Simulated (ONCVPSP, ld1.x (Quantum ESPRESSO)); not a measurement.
## Hardness and transferability of assorted potentials

Generated with ld1.x 7.5 (TM, RRKJ, ultrasoft, PAW), atompaw 4.2 or ONCVPSP 4.0.1. The cutoff is in Ry: for ld1.x and atompaw files where the sum of valence levels is converged to 10 mRy in a Bessel basis, for ONCV files where the hardest occupied wave has 1 mHa per electron of residual kinetic energy. The error is the largest all-electron minus pseudo excitation energy over each file’s own four to seven test configurations (ionisations up to +4, promotions, holes and added fractions of an electron), all of which were solved. The labels leave out finer settings (local radius, basis sizes, second energies), which also bear on the numbers. Spin-polarised tests are not counted. The rows are a selection from randomly drawn settings: files with unsolved tests, undetermined cutoffs or missed reference levels are left out.

A true bound ghost makes a file unfit for plane-wave use even where its test errors are small: the radial tests pick states by their node count and pass the ghost by.

```csv
element,potential,cutoff (Ry),largest error (meV),bound ghosts
Ne,"TM, LDA (PZ), scalar-relativistic, rc 0.50/1.30 (sp), local smoothed, core correction no, reference 2s2 2p6",300,+2171,none
Cr,"ONCV, PBE, scalar-relativistic, rc 1.55/1.25/1.10 (spd), local smoothed, core correction yes, reference 3s2 3p6 3d4 4s2, qcut 10.2/8.7/16.3, projectors 2/2/2",162,+3.6,none
Nb,"ONCV, PBEsol, scalar-relativistic, rc 2.05/1.80/1.90 (spd), local smoothed, core correction yes, reference 4s2 4p6 4d4 5s0.5 5p0.5, qcut 3.9/6.3/3.9, projectors 3/2/2",151,-1.5,none
I,"ONCV, LDA (Perdew-Wang 92), scalar-relativistic, rc 1.40/1.05/1.10 (spd), local smoothed, core correction yes, reference 4s2 4p6 4d10 5s2 5p5, qcut 10.8/13.3/14.1, projectors 2/2/2",125,-12,none
Es,"ONCV, PBEsol, scalar-relativistic, rc 2.50/2.85/2.80/1.20 (spdf), local smoothed, core correction yes, reference 5f11 6s2 6p6 7s1.5 7p0.5, qcut 5.6/6.1/3.6/14.5, projectors 2/2/1/2",154,-14,"s, p, d"
```

(1) Fill in the row for Cu: ultrasoft, PBE, scalar-relativistic, rc 2.50/1.15/1.45 (spd), local smoothed, core correction yes, reference 3p6 3d10 4s1 4p0.

(2) Fill in the row for Se: ONCV, PBEsol, scalar-relativistic, rc 1.40/1.00/0.65 (spd), local smoothed, core correction yes, reference 3p6 3d10 4s2 4p2, qcut 4.6/14.1/25, projectors 2/2/2.

(3) Fill in the row for P: ONCV, PBE, scalar-relativistic, rc 1.30/2.00 (sp), local smoothed, core correction no, reference 3s2 3p3, qcut 5.1/4.3, projectors 1/2.

Results:

(1) cutoff 80 Ry, largest error -34 meV, bound ghosts: none.

(2) cutoff 476 Ry, largest error -39 meV, bound ghosts: s.

(3) cutoff 21 Ry, largest error +1418 meV, bound ghosts: s.

Run times: 8 timed runs behind this needed 2.1 to 8.9 s of wall time each (median 4.1 s), on one thread (processor not recorded).
